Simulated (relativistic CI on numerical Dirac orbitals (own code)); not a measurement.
Forbidden lines of Sg19+

Method of calculation: Dirac-Coulomb-Breit CI, orbitals from a KLI potential per configuration, model QED, unscaled Slater integrals (own radial code, finite nucleus).

Configurations in the expansion (outside the closed core [Kr] 4d10 4f14 5p6 5d10): 5s2.5f7.6s2, 5s2.5f9, 5s2.5f8.6s, 5s2.5f6.6s2.7s, 5s2.5f5.6s2.7s2, 5s2.5f7.7s2, 5f9.6s2. The list is cut by size and lacks configurations that can hold low levels.

| λ vac (Å) | Lower | Upper | Type | A (s⁻¹) | E lower (cm⁻¹) | E upper (cm⁻¹) |
| --- | --- | --- | --- | --- | --- | --- |
| 1273.3 | 5s2.5f7.6s2 8S°_7/2 [1] | 5s2.5f7.6s2 6P°_5/2 [18] | M1 | 6.18e+02 | 0.0 | 78538.0 |
| 1326.3 | 5s2.5f7.6s2 8S°_7/2 [1] | 5s2.5f7.6s2 6D°_9/2 [15] | M1 | 6.64e+01 | 0.0 | 75397.2 |
| 1521.9 | 5s2.5f7.6s2 8S°_7/2 [1] | 5s2.5f7.6s2 4D°_7/2 [12] | M1 | 5.77e+02 | 0.0 | 65706.1 |
| 1609.6 | 5s2.5f7.6s2 8S°_7/2 [1] | 5s2.5f7.6s2 6I°_9/2 [10] | M1 | 1.58e+02 | 0.0 | 62125.9 |
| 1963.6 | 5s2.5f7.6s2 8S°_7/2 [2] | 5s2.5f7.6s2 6P°_5/2 [18] | M1 | 4.90e+02 | 27610.0 | 78538.0 |
| 2037.6 | 5s2.5f7.6s2 8S°_7/2 [1] | 5s2.5f7.6s2 6I°_7/2 [5] | M1 | 1.75e+02 | 0.0 | 49078.3 |
| 2046.1 | 5s2.5f7.6s2 8S°_7/2 [2] | 5s2.5f7.6s2 6I°_7/2 [16] | M1 | 8.68e+01 | 27610.0 | 76483.8 |
| 2092.6 | 5s2.5f7.6s2 8S°_7/2 [2] | 5s2.5f7.6s2 6D°_9/2 [15] | M1 | 9.55e+01 | 27610.0 | 75397.2 |
| 2104.4 | 5s2.5f7.6s2 8S°_7/2 [1] | 5s2.5f7.6s2 4H°_9/2 [4] | M1 | 2.28e+02 | 0.0 | 47519.1 |
| 2245.2 | 5s2.5f7.6s2 8S°_7/2 [1] | 5s2.5f7.6s2 6P°_5/2 [3] | M1 | 1.37e+03 | 0.0 | 44539.3 |
| 2371.7 | 5s2.5f7.6s2 8S°_7/2 [2] | 5s2.5f7.6s2 4G°_5/2 [13] | M1 | 4.94e+02 | 27610.0 | 69773.6 |
| 2624.9 | 5s2.5f7.6s2 8S°_7/2 [2] | 5s2.5f7.6s2 4D°_7/2 [12] | M1 | 3.65e+02 | 27610.0 | 65706.1 |
| 2650.4 | 5s2.5f7.6s2 6P°_5/2 [3] | 5s2.5f7.6s2 6D°_3/2 [23] | M1 | 8.24e+02 | 44539.3 | 82269.4 |
| 2700.2 | 5s2.5f7.6s2 4H°_9/2 [4] | 5s2.5f7.6s2 4F°_7/2 [25] | M1 | 2.10e+02 | 47519.1 | 84553.3 |
| 2818.9 | 5s2.5f7.6s2 6I°_7/2 [5] | 5s2.5f7.6s2 4F°_7/2 [25] | M1 | 1.67e+02 | 49078.3 | 84553.3 |
| 2937.9 | 5s2.5f7.6s2 4H°_9/2 [4] | 5s2.5f7.6s2 6I°_11/2 [22] | M1 | 3.44e+02 | 47519.1 | 81557.1 |
| 2941.3 | 5s2.5f7.6s2 6P°_5/2 [3] | 5s2.5f7.6s2 6P°_5/2 [18] | M1 | 3.92e+02 | 44539.3 | 78538.0 |
| 2952.7 | 5s2.5f7.6s2 6P°_5/2 [3] | 5s2.5f7.6s2 4D°_3/2 [17] | M1 | 2.02e+02 | 44539.3 | 78406.2 |
| 3394.5 | 5s2.5f7.6s2 6I°_7/2 [5] | 5s2.5f7.6s2 6P°_5/2 [18] | M1 | 6.44e+01 | 49078.3 | 78538.0 |
| 3534.0 | 5s2.5f7.6s2 6P°_3/2 [7] | 5s2.5f7.6s2 6D°_3/2 [23] | M1 | 2.60e+02 | 53973.0 | 82269.4 |
| 3587.0 | 5s2.5f7.6s2 4H°_9/2 [4] | 5s2.5f7.6s2 6D°_9/2 [15] | M1 | 1.78e+02 | 47519.1 | 75397.2 |
| 3620.4 | 5s2.5f7.6s2 6I°_11/2 [8] | 5s2.5f7.6s2 6I°_13/2 [24] | M1 | 1.71e+02 | 56845.4 | 84466.9 |
| 3621.9 | 5s2.5f7.6s2 8S°_7/2 [1] | 5s2.5f7.6s2 8S°_7/2 [2] | M1 | 6.05e+02 | 0.0 | 27610.0 |
| 3648.9 | 5s2.5f7.6s2 6I°_7/2 [5] | 5s2.5f7.6s2 6I°_7/2 [16] | M1 | 1.04e+03 | 49078.3 | 76483.8 |
| 3711.6 | 5s2.5f7.6s2 6P°_3/2 [7] | 5s2.5f7.6s2 6D°_1/2 [21] | M1 | 6.86e+02 | 53973.0 | 80915.8 |
| 3799.6 | 5s2.5f7.6s2 6I°_7/2 [5] | 5s2.5f7.6s2 6D°_9/2 [15] | M1 | 1.01e+02 | 49078.3 | 75397.2 |
| 3950.6 | 5s2.5f7.6s2 6I°_17/2 [6] | 5s2.5f7.6s2 6I°_17/2 [19] | M1 | 5.20e+02 | 53555.9 | 78868.3 |
| 3962.8 | 5s2.5f7.6s2 6P°_5/2 [3] | 5s2.5f7.6s2 4G°_5/2 [13] | M1 | 3.63e+02 | 44539.3 | 69773.6 |
| 4336.7 | 5s2.5f7.6s2 6I°_11/2 [8] | 5s2.5f7.6s2 6H°_13/2 [20] | M1 | 5.95e+01 | 56845.4 | 79904.6 |
| 4458.8 | 5s2.5f7.6s2 6I°_9/2 [10] | 5s2.5f7.6s2 4F°_7/2 [25] | M1 | 5.13e+01 | 62125.9 | 84553.3 |
| 4627.5 | 5s2.5f7.6s2 6I°_13/2 [9] | 5s2.5f7.6s2 6I°_11/2 [22] | M1 | 1.26e+02 | 59946.9 | 81557.1 |
| 4658.0 | 5s2.5f7.6s2 8S°_7/2 [2] | 5s2.5f7.6s2 6I°_7/2 [5] | M1 | 6.38e+02 | 27610.0 | 49078.3 |
| 4680.5 | 5s2.5f7.6s2 6I°_15/2 [11] | 5s2.5f7.6s2 6I°_13/2 [24] | M1 | 1.14e+02 | 63101.7 | 84466.9 |
| 5010.6 | 5s2.5f7.6s2 6I°_13/2 [9] | 5s2.5f7.6s2 6H°_13/2 [20] | M1 | 2.69e+01 | 59946.9 | 79904.6 |
| 5022.8 | 5s2.5f7.6s2 8S°_7/2 [2] | 5s2.5f7.6s2 4H°_9/2 [4] | M1 | 1.99e+02 | 27610.0 | 47519.1 |
| 5146.4 | 5s2.5f7.6s2 6I°_9/2 [10] | 5s2.5f7.6s2 6I°_11/2 [22] | M1 | 6.14e+01 | 62125.9 | 81557.1 |
| 5390.3 | 5s2.5f7.6s2 6I°_11/2 [8] | 5s2.5f7.6s2 6D°_9/2 [15] | M1 | 6.56e+01 | 56845.4 | 75397.2 |
| 5498.4 | 5s2.5f7.6s2 4H°_9/2 [4] | 5s2.5f7.6s2 4D°_7/2 [12] | M1 | 6.82e+01 | 47519.1 | 65706.1 |
| 5906.9 | 5s2.5f7.6s2 8S°_7/2 [2] | 5s2.5f7.6s2 6P°_5/2 [3] | M1 | 5.69e+01 | 27610.0 | 44539.3 |
| 5951.4 | 5s2.5f7.6s2 6I°_15/2 [11] | 5s2.5f7.6s2 6H°_13/2 [20] | M1 | 4.11e+01 | 63101.7 | 79904.6 |
| 6342.5 | 5s2.5f7.6s2 6I°_15/2 [11] | 5s2.5f7.6s2 6I°_17/2 [19] | M1 | 2.61e+01 | 63101.7 | 78868.3 |
| 6846.1 | 5s2.5f7.6s2 4H°_9/2 [4] | 5s2.5f7.6s2 6I°_9/2 [10] | M1 | 8.28e+01 | 47519.1 | 62125.9 |
| 7664.3 | 5s2.5f7.6s2 6I°_7/2 [5] | 5s2.5f7.6s2 6I°_9/2 [10] | M1 | 5.80e+01 | 49078.3 | 62125.9 |
| 10475.7 | 5s2.5f7.6s2 6I°_17/2 [6] | 5s2.5f7.6s2 6I°_15/2 [11] | M1 | 2.46e+01 | 53555.9 | 63101.7 |
| 10722.3 | 5s2.5f7.6s2 4H°_9/2 [4] | 5s2.5f7.6s2 6I°_11/2 [8] | M1 | 2.93e+01 | 47519.1 | 56845.4 |

Terms are leading LS components. Brackets give the number of a level in order of energy, since labels repeat. The list gives strong lines, with weight on those to low levels, among the lowest 200 of 2400 levels, so that lines to higher ones, which can be the strongest, are missing. Levels whose partners in the same complex of configurations lie outside the list can be far off, and so can their lines. Rates are taken at the computed energies, electric ones in the length gauge.

At this charge energies of transitions that change n are usually good to better than 1 %, and those within a shell (Δn = 0) to a few per cent. Terms inside the open d or f shell come out 10 to 20 % too wide with unscaled integrals.

Question: From the table, what is the radiative lifetime of 5s2.5f7.6s2 6D°_9/2?

Answer: The listed rates from this level add up to about 5.07e+02 s⁻¹, 99 % of its decay; with all channels τ = 1.95e-03 s.

LS names give the leading component of a level, which can be under half, so a name can repeat, a term be missing and a line seem to break the LS rules.

The run behind this took 2.1 s of wall time on one thread (processor not recorded).
